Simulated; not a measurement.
Reactions of CH4BFO2, SMILES `COB(O)F`.

Program: an electronic-structure code. Geometries: PBE0-D4/def2-TZVP. ΔE: electronic, gas phase. CCSD(T)/CBS adds triple-zeta CCSD(T) − MP2 to the extrapolated MP2 energy (def2 sets, frozen cores). This one scheme is used for every species. Functionals use def2-TZVPP. B3LYP here is the variant with VWN-RPA as its local correlation; programs differ in this. def2 core potentials past Kr. For Br, Cd, Sb outer-core shells are correlated without core-valence functions, which leaves a few kJ/mol of doubt a bond. Scalar relativity is left out up to krypton. Each species was taken in one conformer, which may not be the lowest.

| reaction | CCSD(T)/CBS(def2) (kJ/mol) |
| --- | --- |
| `COB(O)F` + NH₃ → `NB(O)F` + CH₃OH | ? |
| `COB(O)F` + HBr → `OB(F)Br` + CH₃OH | 57 |
| `COB(O)F` + `[SiH3][SbH][Cl]` → `COB(O)Cl` + `[F][SbH][SiH3]` | 96 |
| `COB(O)F` + `COB(O)O[SiH3]` → `COB(O)O` + `COB(F)O[SiH3]` | -13 |
| `COB(O)F` + `[NH2][Cd][OH]` → `COB(N)F` + `[OH][Cd][OH]` | 11 |
| `COB(O)F` + `[SiH3]N[SiH2]O[SiH3]` → `COB(O)O[SiH3]` + `F[SiH2]N[SiH3]` | ? |
| `COB(O)F` + CH₄ → `CB(O)F` + CH₃OH | ? |
| `COB(O)F` + `CNC` → `CN(C)B(O)F` + CH₃OH | 25 |
| `COB(O)F` + `[OH][Al]1[CH2][NH]1` → `OB(O)F` + `C[O][Al]1[CH2][NH]1` | 7 |
| `COB(O)F` + `C=[CH][AlH2]` → `COBF` + `C=[C](O)[AlH2]` | 188 |

Task: Fill in the missing values. (Estimate.)

Result: the program gave: `COB(O)F` + NH₃ → `NB(O)F` + CH₃OH: +34.6 kJ/mol; `COB(O)F` + `[SiH3]N[SiH2]O[SiH3]` → `COB(O)O[SiH3]` + `F[SiH2]N[SiH3]`: -3.4 kJ/mol; `COB(O)F` + CH₄ → `CB(O)F` + CH₃OH: +121.1 kJ/mol.

Largest T1 diagnostic: 0.017, for `[OH][Cd][OH]`.

Wall-clock times of runs on species here (2 to 14 atoms): PBE0-D4/def2-TZVPP single point (27 runs), 0.25 to 15 s each on 2 to 4 threads, plus one NVIDIA H100 GPU for 3 of the runs; PBE0-D4/def2-TZVP vibrational analysis (22 runs), 1.7 s to 3.4 min each on 2 to 4 threads, plus one NVIDIA H100 GPU for 2 of the runs. They ran on various AMD EPYC and Arm Neoverse processors (where recorded). Some hosts and some GPUs were shared, so the times are rough. The program was a development build.
